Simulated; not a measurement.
Reaction (formal hydrolysis of the Sn–C bond): `F[CH2][SnH2][F]` + H₂O → `[OH][SnH2][F]` + `CF`

Isolated molecules relaxed with PBE0-D4/def2-TZVP; ΔE leaves out vibrations. CCSD(T)/CBS adds triple-zeta CCSD(T) − MP2 to the extrapolated MP2 energy (def2 sets, frozen cores). This one scheme is used for every species. DFT in def2-TZVPP. Elements past krypton have def2 core potentials. For Sn outer-core shells are correlated without core-valence functions, which leaves a few kJ/mol of doubt a bond. One conformer a species, not always the lowest.

CCSD(T)/CBS gives -14.4 kcal/mol.

Question: Another level gave -14.6 kcal/mol. Which?
A. revPBE-D4/def2-TZVPP
B. r2SCAN0-D4/def2-TZVPP
C. BHLYP/def2-TZVPP
D. HF/def2-TZVPP

Answer: B. r2SCAN0-D4 -14.6, revPBE-D4 -13.2, BHLYP -16.2, HF/def2-TZVPP -18.0 kcal/mol.

Largest T1 diagnostic among the species: 0.014.

The D4 term adds +0.8 kcal/mol with B3LYP and +0.4 kcal/mol with PBE0; it sums over pairs of atoms, weighted by their polarisabilities, and B3LYP, whose exchange is more repulsive, gets the larger term. In def2-TZVPP, CCSD(T) changes the Hartree–Fock value by +3.6 kcal/mol (the triples alone add +0.2 kcal/mol) and MP2 changes it by +3.1 kcal/mol. At CCSD(T), def2-SVP lies −1.6 kcal/mol from the extrapolated value and def2-TZVPP −0.0 kcal/mol.

B3LYP here is the variant with VWN-RPA as its local correlation; programs differ in this.

CCSD(T)/CBS has its own doubt, a few kJ/mol and more with outer-core shells, so smaller differences from it don't rank the levels.

Wall times of runs on species here (3 to 8 atoms): revPBE-D4/def2-TZVPP single point (4 runs), 0.2 to 1.1 s each; PBE0-D4/def2-TZVP vibrational analysis (4 runs), 0.8 to 53 s each. They ran on 2 threads of AMD EPYC 7R13 or AMD EPYC 9B45 (where recorded). Some hosts were shared, and the program was a development build.
